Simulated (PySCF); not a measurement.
Isomers of C2H7NSSi2 side by side.

PySCF, PBE0/def2-SVPD, density fitting, gas phase; each molecule at its own GFN2-xTB geometry, one conformer. Singlet excitations by full TDDFT with frozen cores and triplets by Tamm–Dancoff TDDFT. 

Torsions of the conformers computed, which needn't be the lowest (atom-mapped SMILES):
- `[CH3:1][SiH2:2][Si@H:3]([SH:4])[C:5]#[N:6]`: C1–Si2–Si3–S4 60°, H–S4–Si3–Si2 -165°
- `[CH3:1][S:2][SiH2:3][SiH2:4][C:5]#[N:6]`: C1–S2–Si3–Si4 180°, S2–Si3–Si4–C5 -179°
- `[N:1]#[C:2][SiH2:3][CH2:4][S:5][SiH3:6]`: C2–Si3–C4–S5 180°, Si3–C4–S5–Si6 180°
- `[CH:1]#[C:2][Si@@H:3]([SH:4])[NH:5][SiH3:6]`: C2–Si3–N5–Si6 71°, H–S4–Si3–C2 177°
- `[CH:1]#[C:2][SiH2:3][S:4][SiH2:5][NH2:6]`: C2–Si3–S4–Si5 -60°, Si3–S4–Si5–N6 -176°, H–N6–Si5–S4 -172°, H–N6–Si5–S4 -28°
- `[N:1]#[C:2][SiH2:3][S:4][CH2:5][SiH3:6]`: C2–Si3–S4–C5 -83°, Si3–S4–C5–Si6 76°

Reference: `C[SiH2][Si@H](S)C#N`, with HOMO energy -7.76 eV, LUMO energy -1.26 eV, lowest singlet excitation 5.21 eV, lowest triplet excitation 4.85 eV, mean polarisability 103.8 au and dipole moment 3.28 D.

Changes against it:

| molecule | Δ electronic energy (kcal/mol) | Δ HOMO energy (eV) | Δ LUMO energy (eV) | Δ lowest singlet excitation (eV) | Δ lowest triplet excitation (eV) | Δ mean polarisability (au) | Δ dipole moment (D) |
| --- | --- | --- | --- | --- | --- | --- | --- |
| C#C[Si@@H](S)N[SiH3] | +10.9 | +0.27 | +0.60 | +0.44 | +0.05 | -1.6 | -1.95 |
| C#C[SiH2]S[SiH2]N | +8.8 | +0.49 | +0.68 | +0.27 | 0.00 | -1.1 | -1.48 |
| N#C[SiH2]SC[SiH3] | +18.2 | +0.44 | +0.17 | -0.24 | -0.19 | -3.8 | +0.37 |

Rows whose labels were lost:

| row | Δ electronic energy (kcal/mol) | Δ HOMO energy (eV) | Δ LUMO energy (eV) | Δ lowest singlet excitation (eV) | Δ lowest triplet excitation (eV) | Δ mean polarisability (au) | Δ dipole moment (D) |
| --- | --- | --- | --- | --- | --- | --- | --- |
| P | +17.3 | +0.46 | +0.40 | +0.01 | +0.07 | -0.7 | -0.02 |
| Q | +13.6 | +0.59 | +0.14 | -0.38 | -0.30 | +1.9 | +0.44 |

Problem. Which row belongs to which of `CS[SiH2][SiH2]C#N` and `N#C[SiH2]CS[SiH3]`?

Solution. P = `N#C[SiH2]CS[SiH3]` and Q = `CS[SiH2][SiH2]C#N`. P and Q are told apart most clearly by the lowest singlet excitation (+0.01 against -0.38 eV).

Problem. Which row has the smallest HOMO–LUMO gap and which the largest, and does the HOMO or the LUMO shift more there?

Solution. Smallest, counted from the reference: Q, -0.45 eV (HOMO +0.59, LUMO +0.14), the larger shift being that of the HOMO. Largest: `C#C[Si@@H](S)N[SiH3]`, +0.33 eV (HOMO +0.27, LUMO +0.60), the larger shift being that of the LUMO.

Time and hardware: 6 timed runs behind this (TDDFT PBE0/def2-SVPD; inputs of 13 atoms) took 78 to 96 s of wall time each (median 88 s), on one thread of Intel Xeon at 2.5 GHz. The hosts were shared with other jobs.
